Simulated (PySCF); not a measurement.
The aim was a calculation of C$_{2}$H$_{7}$In (SMILES C[CH2][InH2]), singlet, at a GFN2-xTB geometry (such geometries of metal compounds can be far from the true shape) (all electrons, no relativity) with CASSCF(6,5)/STO-3G (PySCF).

Input for PySCF:
```python
from pyscf import gto, scf, mcscf
import numpy

mol = gto.M(
    atom='''
In   -0.35304237    0.45662731    0.28367098
H    -0.87998295    1.07784959    1.83930676
H    -1.06660740    1.32305803   -1.05595555
C     1.06429526   -1.24915616   -0.06253284
C     1.11714607   -1.55235229   -1.55405217
H     0.72116340   -2.11633282    0.50712820
H     2.05141268   -0.97192864    0.31608848
H     1.41637789   -0.66483523   -2.11712307
H     0.13652231   -1.86499381   -1.91957210
H     1.83154202   -2.34850491   -1.77024097
''',
    basis='sto-3g',
    verbose=4,
)

mf = scf.RHF(mol)
mf.kernel()
mc = mcscf.CASSCF(mf, 5, 6)
mc.fix_spin_(ss=0.0)
mc.max_cycle_macro = 1
mc.kernel()
occ = numpy.linalg.eigvalsh(mc.fcisolver.make_rdm1(mc.ci, mc.ncas, mc.nelecas))[::-1]
ss = mc.fcisolver.spin_square(mc.ci, mc.ncas, mc.nelecas)[0]
print('natural occupations', occ.round(4), ' <S^2>', round(ss, 4))
```

It wrote (shortened):

```
******** <class 'pyscf.mcscf.mc1step.CASSCF'> ********
CAS (3e+3e, 5o), ncore = 31, nvir = 8
max_cycle_macro = 1
max_cycle_micro = 4
conv_tol = 1e-07
conv_tol_grad = None
orbital rotation max_stepsize = 0.02
orbital rotation threshold for CI restart = 0.01
augmented hessian ah_max_cycle = 30
augmented hessian ah_conv_tol = 1e-12
augmented hessian ah_linear dependence = 1e-14
augmented hessian ah_level shift = 1e-08
augmented hessian ah_start_tol = 2.5
augmented hessian ah_start_cycle = 3
augmented hessian ah_grad_trust_region = 3
kf_trust_region = 3
kf_interval = 4
ci_response_space = 4
ci_grad_trust_region = 3
with_dep4 0
natorb = False
canonicalization = True
sorting_mo_energy = False
ao2mo_level = 2
internal_rotation = False
******** <class 'pyscf.fci.addons.SpinPenaltyFCISolver'> ********
max. cycles = 50
conv_tol = 1e-08
davidson only = True
linear dependence = 1e-12
level shift = 0.001
max iter space = 12
nroots = 1
pspace_size = 400
spin = None
CASCI E = -5761.74701123644  S^2 = 0.0000000
Set conv_tol_grad to 0.000316228
macro iter   1 ( 17 JK    4 micro), CASSCF E = -5761.75246527048  dE = -5.45403404e-03  S^2 = 0.0000000
               |grad[o]|=0.012  |grad[c]|=0.0541  |ddm|=0.015  |maxRot[o]|=0.228
1-step CASSCF not converged,   1 macro ( 17 JK   4 micro) steps
CASSCF canonicalization
Density matrix diagonal elements [1.99417708 1.99913949 1.9732786  0.00517059 0.02823424]
CASSCF energy = -5761.75246527048
CASCI E = -5761.75246527048  E(CI) = -6.32878303967573  S^2 = 0.0000000
natural occupations [1.9992 1.9955 1.9723 0.0278 0.0052]  <S^2> 0.0
```

Q: Diagnose this run.

A: max_cycle_macro is too small. The run doesn't converge: `1-step CASSCF not converged,   1 macro ( 17 JK   4 micro) steps`. Mend: leave the default.
```diff
 mc.fix_spin_(ss=0.0)
-mc.max_cycle_macro = 1
 mc.kernel()
```
The mended run converges to -5761.77302 Eh.
